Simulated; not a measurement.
Consider the hydrogenolysis of the Si–Cl bond: `[AlH2][SiH2][SiH2]Cl` + H₂ → `[AlH2][SiH2][SiH3]` + HCl.

Calculated with an electronic-structure code (gas phase, PBE0-D4/def2-TZVP geometries, no zero-point term in ΔE). CCSD(T)/CBS is the MP2 limit (def2-TZVPP, def2-QZVPP) plus CCSD(T) − MP2 in def2-TZVPP, frozen cores. This one scheme is used for every species. DFT in def2-TZVPP. HSE06 is defined as in plane-wave codes. One conformer a species, not always the lowest. Close contacts that the SMILES don't draw, and that count in the energies: Cl···Al 2.53 Å in `[AlH2][SiH2][SiH2]Cl`.

```csv
level,ΔE (kcal/mol),difference from CCSD(T)/CBS
BLYP-D4,22.3,-0.4
r2SCAN0-D4,23.5,0.8
HSE06-D4,22.9,0.2
BHLYP-D4,21.7,-1.0
ωB97X-V,22.1,-0.6
PBE-QIDH,22.7,0.0
PBE,21.7,-1.0
revPBE,19.8,-2.9
r2SCAN,23.6,0.9
HSE06,21.4,-1.3
RPA@PBE/def2-TZVPP,19.8,-2.9
CCSD/def2-SVP,17.8,-4.9
HF/def2-TZVPP,14.8,-7.9
HF/def2-QZVPP,14.8,-7.9
MP2/def2-QZVPP,24.9,2.2
HF/CBS(def2),14.8,-7.9
CCSD(T)/CBS,22.7,0
```

Largest T1 diagnostic among the species: 0.013.

The D4 term adds +3.2 kcal/mol with B3LYP and +1.7 kcal/mol with PBE0; it sums over pairs of atoms, weighted by their polarisabilities, and B3LYP, whose exchange is more repulsive, gets the larger term. At CCSD(T), def2-SVP lies −3.9 kcal/mol from the extrapolated value and def2-TZVPP −1.7 kcal/mol. Leaving LDA and LC-ωPBE aside and taking each functional with its dispersion term where it has one, the values, not all of them listed here, spread over 3.4 kcal/mol, from B2PLYP to ωB97M-V. LDA lies +3.0 kcal/mol from PBE without D4.

B3LYP here is the variant with VWN-RPA as its local correlation; programs differ in this.

CCSD(T)/CBS has its own doubt, a few kJ/mol and more with outer-core shells, so smaller differences from it don't rank the levels.

Wall times of runs on species here (2 to 10 atoms): CCSD(T)/def2-QZVPP single point (2 runs), 0.15 to 0.95 s each; BHLYP-D4/def2-TZVPP single point (4 runs), 0.1 to 6 s each; wB97M-V/def2-TZVPP single point (4 runs), 0.15 to 20 s each; PBE0-D4/def2-TZVP vibrational analysis (4 runs), 0.15 s to 3.6 min each. They ran on 2 threads of Arm Neoverse V2 or Intel Xeon Platinum 8488C (where recorded). Some hosts were shared, so the times are rough. The program was a development build.
